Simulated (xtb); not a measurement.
xtb input (GFN-FF):

```bash
xtb mol.xyz --gfnff --opt tight --chrg 0 --uhf 0
```
mol.xyz:
```
21

C      3.06573345     0.66394003     0.54956396
C      1.57029699     0.88483597     0.65064410
O      0.89444213    -0.13743093    -0.06405569
Si    -0.75181876    -0.26726165    -0.20554531
C     -1.03695733    -1.78927036    -1.24619138
C     -1.53381492    -0.45707210     1.48833479
C     -1.45154757     1.25801159    -1.04262170
H      3.33594341    -0.30600397     0.96936546
H      3.38350261     0.68549520    -0.49379419
H      3.60528526     1.44182874     1.09423225
H      1.25965967     0.87646838     1.70260097
H      1.30719351     1.86743894     0.24022140
H     -0.56790339    -1.68431609    -2.22653416
H     -0.61539210    -2.67434591    -0.76554284
H     -2.10438796    -1.96474042    -1.39979359
H     -1.12647327    -1.32316298     2.01464872
H     -2.61453282    -0.59570132     1.40266199
H     -1.36643842     0.42409322     2.11214576
H     -1.28322481     2.15890438    -0.44792264
H     -2.53033352     1.15965921    -1.18773119
H     -0.99523639     1.41282233    -2.02285673
```

Output:

```
           -------------------------------------------------
          |                Calculation Setup                |
           -------------------------------------------------

          ==================== Thresholds ====================
          CN  :   150.00000
          rep :   500.00000
          disp:  2500.00000
          HB1 :   250.00000
          HB2 :   450.00000

          Pauling EN used:
          Z : 1  EN :  2.20
          Z : 6  EN :  2.55
          Z : 8  EN :  3.44
          Z :14  EN :  1.90
          electric field strengths (au): 0.000

           -------------------------------------------------
          |           Force Field Initialization            |
           -------------------------------------------------

          distances ...
          ----------------------------------------
          generating topology and atomic info file ...
          pair mat ...
          computing topology distances matrix with Floyd-Warshall algo ...
          making topology EEQ charges ...
          #fragments for EEQ constrain: 1
          ----------------------------------------
          generating topology and atomic info file ...
          pair mat ...
          computing topology distances matrix with Floyd-Warshall algo ...
          making topology EEQ charges ...
          #fragments for EEQ constrain: 1
          rings ...
          # BATM   180
          # H in HB   0

  atom   neighbors  erfCN metchar sp-hybrid imet pi  qest     coordinates
    1  C       4    3.49   0.00         3    0    0  -0.057    5.793397    1.254665    1.038525
    2  C       4    3.52   0.00         3    0    0   0.061    2.967431    1.672098    1.229539
    3  O       2    1.92   0.00         3    0    0  -0.380    1.690251   -0.259707   -0.121048
    4  Si      4    3.52   0.04         3    0    0   0.217   -1.420732   -0.505051   -0.388424
    5  C       4    3.48   0.00         3    0    0  -0.082   -1.959565   -3.381231   -2.354960
    6  C       4    3.48   0.00         3    0    0  -0.082   -2.898490   -0.863741    2.812545
    7  C       4    3.48   0.00         3    0    0  -0.082   -2.743027    2.377297   -1.970269
    8  H       1    0.97   0.00         0    0    0   0.032    6.304019   -0.578264    1.831835
    9  H       1    0.97   0.00         0    0    0   0.032    6.393893    1.295398   -0.933136
   10  H       1    0.97   0.00         0    0    0   0.032    6.813002    2.724661    2.067799
   11  H       1    0.97   0.00         0    0    0   0.026    2.380412    1.656285    3.217450
   12  H       1    0.97   0.00         0    0    0   0.026    2.470238    3.528948    0.453953
   13  H       1    0.97   0.00         0    0    0   0.029   -1.073182   -3.182896   -4.207540
   14  H       1    0.97   0.00         0    0    0   0.029   -1.162923   -5.053781   -1.446666
   15  H       1    0.97   0.00         0    0    0   0.029   -3.976717   -3.712821   -2.645227
   16  H       1    0.97   0.00         0    0    0   0.029   -2.128726   -2.500416    3.807134
   17  H       1    0.97   0.00         0    0    0   0.029   -4.940751   -1.125712    2.650647
   18  H       1    0.97   0.00         0    0    0   0.029   -2.582194    0.801420    3.991377
   19  H       1    0.97   0.00         0    0    0   0.029   -2.424943    4.079738   -0.846451
   20  H       1    0.97   0.00         0    0    0   0.029   -4.781637    2.191438   -2.244487
[...]
H10-C1-H8=107.98               H10-C1-H9=107.98               O3-C2-C1=112.24                H11-C2-C1=111.19
H11-C2-O3=107.61               H12-C2-C1=111.19               H12-C2-O3=107.61               H12-C2-H11=106.75
Si4-O3-C2=119.55               C5-Si4-O3=108.45               C6-Si4-O3=109.57               C6-Si4-C5=109.62
C7-Si4-O3=109.57               C7-Si4-C5=109.62               C7-Si4-C6=109.99               H13-C5-Si4=109.79
H14-C5-Si4=109.79              H14-C5-H13=108.80              H15-C5-Si4=110.38              H15-C5-H13=109.02
H15-C5-H14=109.02              H16-C6-Si4=109.81              H17-C6-Si4=110.06              H17-C6-H16=108.93
H18-C6-Si4=110.33              H18-C6-H16=108.87              H18-C6-H17=108.81              H19-C7-Si4=110.33
H20-C7-Si4=110.06              H20-C7-H19=108.81              H21-C7-Si4=109.81              H21-C7-H19=108.87
H21-C7-H20=108.93

 selected dihedral angles (degree)
 ---------------------------------
O3-C2-C1-H8=300.73            O3-C2-C1-H9= 59.27            O3-C2-C1-H10=180.00           H11-C2-C1-H8= 61.33
H11-C2-C1-H9=179.87           H11-C2-C1-H10=300.60          H12-C2-C1-H8=180.13           H12-C2-C1-H9=298.67
H12-C2-C1-H10= 59.40          Si4-O3-C2-C1=180.00           Si4-O3-C2-H11= 57.35          Si4-O3-C2-H12=302.65
C5-Si4-O3-C2=180.00           C6-Si4-O3-C2=299.62           C7-Si4-O3-C2= 60.38           H13-C5-Si4-O3=300.21
H13-C5-Si4-C6=180.62          H13-C5-Si4-C7= 59.81          H14-C5-Si4-O3= 59.79          H14-C5-Si4-C6=300.19
H14-C5-Si4-C7=179.38          H15-C5-Si4-O3=180.00          H15-C5-Si4-C6= 60.41          H15-C5-Si4-C7=299.59
H16-C6-Si4-O3=305.61          H16-C6-Si4-C5= 64.52          H16-C6-Si4-C7=185.11          H17-C6-Si4-O3=185.70
H17-C6-Si4-C5=304.60          H17-C6-Si4-C7= 65.19          H18-C6-Si4-O3= 65.61          H18-C6-Si4-C5=184.52
H18-C6-Si4-C7=305.11          H19-C7-Si4-O3=294.39          H19-C7-Si4-C5=175.48          H19-C7-Si4-C6= 54.89
H20-C7-Si4-O3=174.30          H20-C7-Si4-C5= 55.40          H20-C7-Si4-C6=294.81          H21-C7-Si4-O3= 54.39
H21-C7-Si4-C5=295.48          H21-C7-Si4-C6=174.89
           -------------------------------------------------
          |                Final Singlepoint                |
           -------------------------------------------------
         :::::::::::::::::::::::::::::::::::::::::::::::::::::
         ::                     SUMMARY                     ::
         :::::::::::::::::::::::::::::::::::::::::::::::::::::
         :: total energy              -2.918584298511 Eh    ::
         :: gradient norm              0.000236511473 Eh/a0 ::
         ::.................................................::
         :: bond energy               -2.995975096883 Eh    ::
         :: angle energy               0.009154504075 Eh    ::
         :: torsion energy            -0.000551239101 Eh    ::
         :: repulsion energy           0.138785356533 Eh    ::
         :: electrostat energy        -0.057756094446 Eh    ::
         :: dispersion energy         -0.011844302701 Eh    ::
         :: HB energy                  0.000000000000 Eh    ::
         :: XB energy                  0.000000000000 Eh    ::
         :: bonded atm energy         -0.000397425986 Eh    ::
         :: external energy            0.000000000000 Eh    ::
         :: add. restraining           0.000000000000 Eh    ::
         :: total charge               0.000000000000 e     ::
         :::::::::::::::::::::::::::::::::::::::::::::::::::::

           -------------------------------------------------
          |                Property Printout                |
           -------------------------------------------------

molecular dipole:
                 x           y           z       tot (Debye)
 q only:       -0.368       0.230       0.144       1.163
           -------------------------------------------------
          |                Geometry Summary                 |
           -------------------------------------------------

      molecular mass/u    :      118.2497536
   center of mass at/Å    :        0.0152317      -0.0296553      -0.0196006
  moments of inertia/u·Å² :        0.1674853E+03   0.4203020E+03   0.4227475E+03
rotational constants/cm⁻¹ :        0.1006514E+00   0.4010838E-01   0.3987637E-01

 * 20 selected distances

     #   Z          #   Z                                           value/Å
     1   6 C        2   6 C                                       1.5162223
     2   6 C        3   8 O                                       1.4054877
     3   8 O        4  14 Si                                      1.6835450
     4  14 Si       5   6 C                                       1.8701556
     4  14 Si       6   6 C                                       1.8703920
     4  14 Si       7   6 C                                       1.8703920 (max)
     1   6 C        8   1 H                                       1.0906676
     1   6 C        9   1 H                                       1.0906676
     1   6 C       10   1 H                                       1.0920049
     2   6 C       11   1 H                                       1.0978083
     2   6 C       12   1 H                                       1.0978083
     5   6 C       13   1 H                                       1.0860261 (min)
     5   6 C       14   1 H                                       1.0860261
     5   6 C       15   1 H                                       1.0864668
     6   6 C       16   1 H                                       1.0861096
     6   6 C       17   1 H                                       1.0865071
     6   6 C       18   1 H                                       1.0861102
     7   6 C       19   1 H                                       1.0861102
     7   6 C       20   1 H                                       1.0865071
     7   6 C       21   1 H                                       1.0861096

 * 5 distinct bonds (by element types)

   Z      Z             #   av. dist./Å        max./Å        min./Å
   1 H    6 C          14     1.0889235     1.0978083     1.0860261
   6 C    6 C           1     1.5162223     1.5162223     1.5162223
   6 C    8 O           1     1.4054877     1.4054877     1.4054877
   6 C   14 Si          3     1.8703132     1.8703920     1.8701556
   8 O   14 Si          1     1.6835450     1.6835450     1.6835450

optimized geometry written to: xtbopt.xyz

           -------------------------------------------------
          | TOTAL ENERGY               -2.918584298511 Eh   |
          | GRADIENT NORM               0.000236511473 Eh/α |
Note: The following floating-point exceptions are signalling: IEEE_UNDERFLOW_FLAG IEEE_DENORMAL
normal termination of xtb
           -------------------------------------------------
########################################################################
[WARNING] Runtime exception occurred
-1- gfnff_setup: Could not read topology file.
########################################################################

------------------------------------------------------------------------
------------------------------------------------------------------------
 total:
 SCF:
 ANC optimizer:
```
